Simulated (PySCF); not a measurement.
One ligand Y is varied and pulled off as a radical: Cd(Cl)1–Y. All species are isolated molecules in the gas phase. One relaxed conformer stands for each flexible species; it need not be the lowest. Multiplicities are imposed; where one is given, others were not computed. Strings in code marks are SMILES.

The HOMO from two functionals at the same geometries (r2SCAN-D4/def2-SVP), both in PySCF: PBE-D3(BJ)/def2-TZVP and B3LYP-D3(BJ)/def2-TZVP. B3LYP has the VWN-RPA correlation part, as in Gaussian. 

| species | B3LYP-D3(BJ)/def2-TZVP (eV) |
|---|---|
| Y = Cl ([Cd(Cl)2]) | -8.62 |
| Y = F ([Cd(Cl)(F)]) | -8.85 |
| Y = Br | -8.29 |
| Y = OH | -8.11 |
| Y = NH2 ([Cd(Cl)(NH2)]) | -7.23 |
| Y = CH3 ([Cd(Cl)(CH3)]) | -8.03 |
| Y = OCH3 ([Cd(Cl)(OCH3)]) | -7.31 |
| Y = N(CH3)2 ([Cd(Cl)(N(CH3)2)]) | -5.92 |

What does PBE-D3(BJ)/def2-TZVP give for each?


- Y = Cl ([Cd(Cl)2]): -7.52
- Y = F ([Cd(Cl)(F)]): -7.70
- Y = Br: -7.28
- Y = OH: -6.77
- Y = NH2 ([Cd(Cl)(NH2)]): -6.14
- Y = CH3 ([Cd(Cl)(CH3)]): -6.95
- Y = OCH3 ([Cd(Cl)(OCH3)]): -6.03
- Y = N(CH3)2 ([Cd(Cl)(N(CH3)2)]): -4.90
Over these rows, drawn at random from the members with no instability flagged (it was tested for open shells, ions and some series alone), PBE minus B3LYP-D3(BJ): mean +1.13 eV, from +1.00 eV to +1.33 eV.
